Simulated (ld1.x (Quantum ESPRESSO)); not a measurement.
## Pseudopotential generation for francium (Fr): TM, Wu–Cohen, scalar-relativistic.

The input file (ld1.x (Quantum ESPRESSO) 7.5):

```
&input
   title='Fr', zed=87., rel=1, dft='WC', iswitch=3,
   config='[Rn] 6d-2 7s1 7p0',
   nld=3, rlderiv=2.90, eminld=-4.0, emaxld=5.0, deld=0.02
 /
 &inputp
   pseudotype=2, tm=.true., lloc=2,
   nlcc=.true., new_core_ps=.true., rcore=1.30,
   file_pseudopw='Fr.UPF', file_wfcaegen='ae.wfc', file_wfcncgen='nc.wfc', file_beta='beta', file_chi='chi'
 /
3
6S  1  0   2.00   0.00  2.65  2.65  0.0
6P  2  1   6.00   0.00  1.95  1.95  0.0
6D  3  2  -2.00   0.10  2.65  2.65  0.0
 &test
   configts(1)='6s2 6p6 7s1 7p0'
 /
```

Command:

```bash
ld1.x < Fr.in > Fr.out
```

Output (shortened: banner, matrices, multipoles, cross overlaps and the repeated all-electron block are left out):

```
Program LD1 v.7.5
     --------------------------- All-electron run ----------------------------

     Fr
     scalar relativistic calculation

     atomic number is 87.00
     dft =WC   lsd =0 sic =0 latt =0  beta=0.20 tr2=1.0E-14
     Exchange-correlation= WC
                           (   1   4  11   4   0   0   0)
     mesh =1287 r(mesh) = 100.39294 a.u. xmin = -7.00 dx = 0.01250
     1 Ry =  13.60569312 eV, c = 137.03599908

     n l     nl                  e(Ry)          e(Ha)          e(eV)
     1 0     1S 1( 2.00)     -7453.6697     -3726.8348   -101412.3422
     2 0     2S 1( 2.00)     -1363.5253      -681.7627    -18551.7071
     2 1     2P 1( 6.00)     -1152.1728      -576.0864    -15676.1098
     3 0     3S 1( 2.00)      -336.3306      -168.1653     -4576.0111
     3 1     3P 1( 6.00)      -276.7943      -138.3972     -3765.9786
     4 0     4S 1( 2.00)       -81.3585       -40.6792     -1106.9383
     4 1     4P 1( 6.00)       -61.8802       -30.9401      -841.9223
     3 2     3D 1(10.00)      -220.7812      -110.3906     -3003.8817
     5 0     5S 1( 2.00)       -16.3027        -8.1514      -221.8102
     5 1     5P 1( 6.00)       -10.5490        -5.2745      -143.5264
     4 2     4D 1(10.00)       -40.8161       -20.4081      -555.3317
     6 0     6S 1( 2.00)        -2.0972        -1.0486       -28.5339
     5 2     5D 1(10.00)        -4.2340        -2.1170       -57.6065
     4 3     4F 1(14.00)       -17.9502        -8.9751      -244.2245
     6 1     6P 1( 6.00)        -0.9005        -0.4503       -12.2520
     7 0     7S 1( 1.00)        -0.1548        -0.0774        -2.1062
     7 1     7P 1( 0.00)        -0.0401        -0.0200        -0.5451

     final scf error:  8.8E-16 reached in  30 iterations

     Etot =  -48514.238120 Ry,  -24257.119060 Ha, -660069.835958 eV

     Ekin =   55901.843606 Ry,   27950.921803 Ha,  760583.329111 eV
     Encl = -121914.161271 Ry,  -60957.080636 Ha,-1658726.665605 eV
     Eh   =   18350.858362 Ry,    9175.429181 Ha,  249676.147413 eV
     Exc  =    -852.778816 Ry,    -426.389408 Ha,  -11602.646877 eV

     normalization and overlap integrals

     s(1S/1S) =  1.000000  <r> =   0.0148  <r2> =    0.0003  r(max) =   0.0090
     s(2S/2S) =  1.000000  <r> =   0.0622  <r2> =    0.0046  r(max) =   0.0528
     s(2P/2P) =  1.000000  <r> =   0.0572  <r2> =    0.0040  r(max) =   0.0443
     s(3S/3S) =  1.000000  <r> =   0.1604  <r2> =    0.0295  r(max) =   0.1491
     s(3P/3P) =  1.000000  <r> =   0.1635  <r2> =    0.0310  r(max) =   0.1491
     s(4S/4S) =  1.000000  <r> =   0.3501  <r2> =    0.1383  r(max) =   0.3317
     s(4P/4P) =  1.000000  <r> =   0.3751  <r2> =    0.1598  r(max) =   0.3531
     s(3D/3D) =  1.000000  <r> =   0.1484  <r2> =    0.0258  r(max) =   0.1220
     s(5S/5S) =  1.000000  <r> =   0.7495  <r2> =    0.6281  r(max) =   0.7023
     s(5P/5P) =  1.000000  <r> =   0.8474  <r2> =    0.8069  r(max) =   0.7859
     s(4D/4D) =  1.000000  <r> =   0.3914  <r2> =    0.1765  r(max) =   0.3576
     s(6S/6S) =  1.000000  <r> =   1.7609  <r2> =    3.4784  r(max) =   1.5826
     s(5D/5D) =  1.000000  <r> =   1.0345  <r2> =    1.2223  r(max) =   0.9018
     s(4F/4F) =  1.000000  <r> =   0.3972  <r2> =    0.1864  r(max) =   0.3156
     s(6P/6P) =  1.000000  <r> =   2.2566  <r2> =    5.7831  r(max) =   1.9330
     s(7S/7S) =  1.000000  <r> =   5.5022  <r2> =   34.6090  r(max) =   4.5795
     s(7P/7P) =  1.000000  <r> =   8.7284  <r2> =   87.8748  r(max) =   6.9178

     ------------------------ End of All-electron run ------------------------

     --------------------- Generating NC pseudopotential ---------------------

      Generating local pot.: lloc=2, matching radius rcloc =   2.6500

      Computing core charge for nlcc:

       r > 1.31 : true rho core
      Core charge pseudized with two Bessel functions
      Integrated core pseudo-charge :  26.19

      Wfc   6S  rcut= 2.675  Using Troullier-Martins method

      Wfc   6P  rcut= 1.933  Using Troullier-Martins method

     ------------------- End of pseudopotential generation -------------------

     Computing logarithmic derivative in   2.90189
     Computing logarithmic derivative in   2.90189
     Computing the partial wave expansion
     R is outside the sphere for l=    0 j= 0.00
     R is outside the sphere for l=    1 j= 0.00
       no projector for channel:   2

     ---------------------- Testing the pseudopotential ----------------------

     Fr
     scalar relativistic calculation

     atomic number is 87.00   valence charge is  9.00
     dft =WC   lsd =0 sic =0 latt =0  beta=0.20 tr2=1.0E-14
     mesh =1287 r(mesh) = 100.39294 xmin = -7.00 dx = 0.01250

     n l     nl             e AE (Ry)        e PS (Ry)    De AE-PS (Ry)
     1 0     6S   1( 2.00)       -2.09720       -2.09720       -0.00000
     2 1     6P   1( 6.00)       -0.90050       -0.90051        0.00000
     2 0     7S   1( 1.00)       -0.15480       -0.17538        0.02058  !
     3 1     7P   1( 0.00)       -0.04006       -0.04025        0.00019

     eps = 9.7E-15  iter = 15

     Etot =  -48514.238120 Ry,  -24257.119060 Ha, -660069.835958 eV
     Etotps =   -99.299091 Ry,     -49.649545 Ha,   -1351.032954 eV

     Ekin =       8.696878 Ry,       4.348439 Ha,     118.327051 eV
     Encl =     -66.333105 Ry,     -33.166553 Ha,    -902.507876 eV
     Ehrt =      30.856629 Ry,      15.428314 Ha,     419.825824 eV
     Ecxc =     -68.263790 Ry,     -34.131895 Ha,    -928.776173 eV
     (Ecc =     -59.900717 Ry,     -29.950358 Ha,    -814.990773 eV)
     Epseu=      -4.255702 Ry,      -2.127851 Ha,     -57.901780 eV

     ---------------------- End of pseudopotential test ----------------------
```

The potential misses its own reference levels by up to 0.3 eV. ld1.x takes every shell without a wave as core, so the model core holds the 7s electrons as well and exchange and correlation see them twice. This cancels in the reference configuration, but the file is broken for other ones, and its errors say nothing about a proper core correction.

Generation and configuration tests took about 1.3 s on one core of a shared server CPU.

Transferability test of the new file with ld1.x, input:

```
&input
   title='Fr', zed=87., rel=1, dft='WC', iswitch=2,
   config='[Rn] 6d-2 7s1 7p0'
 /
 &test
   file_pseudo='Fr.UPF', nconf=6,
   configts(1)='6s2 6p6 7s1 7p0',
   configts(2)='6s2 6p6 7s0 7p0',
   configts(3)='6s2 6p6 7s0.5 7p0',
   configts(4)='6s2 6p6 7s0 7p1',
   configts(5)='6s1 6p6 7s1 7p0',
   configts(6)='6s2 6p5 7s1 7p0'
 /
```

```bash
ld1.x < Fr.test.in > Fr.test.out
```

Pseudopotential blocks of its output, shortened (energy terms left out):

```
     ---------------------- Testing the pseudopotential ----------------------

     n l     nl             e AE (Ry)        e PS (Ry)    De AE-PS (Ry)
     1 0     6S   1( 2.00)       -2.09720       -2.09720       -0.00000
     2 1     6P   1( 6.00)       -0.90050       -0.90051        0.00000
     2 0     7S   1( 1.00)       -0.15480       -0.17538        0.02058  !
     3 1     7P   1( 0.00)       -0.04006       -0.04025        0.00019

     eps = 9.7E-15  iter = 15

     Etot =  -48514.238120 Ry,  -24257.119060 Ha, -660069.835958 eV
     Etotps =   -99.299091 Ry,     -49.649545 Ha,   -1351.032954 eV

     ---------------------- End of pseudopotential test ----------------------

          ---------------------- Testing the pseudopotential ----------------------

     n l     nl             e AE (Ry)        e PS (Ry)    De AE-PS (Ry)
     1 0     6S   1( 2.00)       -2.48515       -2.52433        0.03918  !
     2 1     6P   1( 6.00)       -1.28259       -1.31526        0.03266  !
     2 0     7S   1( 0.00)       -0.42933       -0.49356        0.06423  !
     3 1     7P   1( 0.00)       -0.24100       -0.07230       -0.16870  !

     eps = 1.7E-15  iter = 12

     Etot =  -48513.950661 Ry,  -24256.975330 Ha, -660065.924876 eV
     Etotps =   -98.969134 Ry,     -49.484567 Ha,   -1346.543662 eV
     dEtot_ae =       0.287459 Ry
     dEtot_ps =       0.329957 Ry,   Delta E=      -0.042498 Ry

     ---------------------- End of pseudopotential test ----------------------

          ---------------------- Testing the pseudopotential ----------------------

     n l     nl             e AE (Ry)        e PS (Ry)    De AE-PS (Ry)
     1 0     6S   1( 2.00)       -2.27933       -2.29753        0.01821  !
     2 1     6P   1( 6.00)       -1.08068       -1.09623        0.01554  !
     2 0     7S   1( 0.50)       -0.28305       -0.32776        0.04471  !
     3 1     7P   1( 0.00)       -0.13847       -0.04528       -0.09318  !

     eps = 2.5E-15  iter = 13

     Etot =  -48514.129524 Ry,  -24257.064762 Ha, -660068.358435 eV
     Etotps =   -99.173950 Ry,     -49.586975 Ha,   -1349.330334 eV
     dEtot_ae =       0.108596 Ry
     dEtot_ps =       0.125140 Ry,   Delta E=      -0.016544 Ry

     ---------------------- End of pseudopotential test ----------------------

          ---------------------- Testing the pseudopotential ----------------------

     n l     nl             e AE (Ry)        e PS (Ry)    De AE-PS (Ry)
     1 0     6S   1( 2.00)       -2.21069       -2.23507        0.02438  !
     2 1     6P   1( 6.00)       -1.00987       -1.02791        0.01804  !
     2 0     7S   1( 0.00)       -0.20702       -0.24365        0.03664  !
     3 1     7P   1( 1.00)       -0.09157       -0.09086       -0.00071

     eps = 7.2E-15  iter = 21

     Etot =  -48514.124625 Ry,  -24257.062313 Ha, -660068.291779 eV
     Etotps =   -99.154901 Ry,     -49.577451 Ha,   -1349.071155 eV
     dEtot_ae =       0.113495 Ry
     dEtot_ps =       0.144190 Ry,   Delta E=      -0.030695 Ry

     ---------------------- End of pseudopotential test ----------------------

          ---------------------- Testing the pseudopotential ----------------------

     n l     nl             e AE (Ry)        e PS (Ry)    De AE-PS (Ry)
     1 0     6S   1( 1.00)       -2.82907       -2.82695       -0.00212
     2 1     6P   1( 6.00)       -1.56490       -1.55259       -0.01231  !
     2 0     7S   1( 1.00)       -0.55235       -0.61457        0.06223  !
     3 1     7P   1( 0.00)       -0.33007       -0.33589        0.00582  !

     eps = 7.3E-15  iter = 16

     Etot =  -48511.784294 Ry,  -24255.892147 Ha, -660036.449958 eV
     Etotps =   -96.844809 Ry,     -48.422404 Ha,   -1317.640752 eV
     dEtot_ae =       2.453826 Ry
     dEtot_ps =       2.454282 Ry,   Delta E=      -0.000456 Ry

     ---------------------- End of pseudopotential test ----------------------

          ---------------------- Testing the pseudopotential ----------------------

     n l     nl             e AE (Ry)        e PS (Ry)    De AE-PS (Ry)
     1 0     6S   1( 2.00)       -2.76015       -2.74783       -0.01232  !
     2 1     6P   1( 5.00)       -1.51579       -1.50991       -0.00588  !
     2 0     7S   1( 1.00)       -0.54522       -0.59632        0.05110  !
     3 1     7P   1( 0.00)       -0.32826       -0.33547        0.00721  !

     eps = 3.7E-15  iter = 12

     Etot =  -48513.038397 Ry,  -24256.519198 Ha, -660053.512891 eV
     Etotps =   -98.100732 Ry,     -49.050366 Ha,   -1334.728460 eV
     dEtot_ae =       1.199723 Ry
     dEtot_ps =       1.198358 Ry,   Delta E=       0.001365 Ry

     ---------------------- End of pseudopotential test ----------------------
```
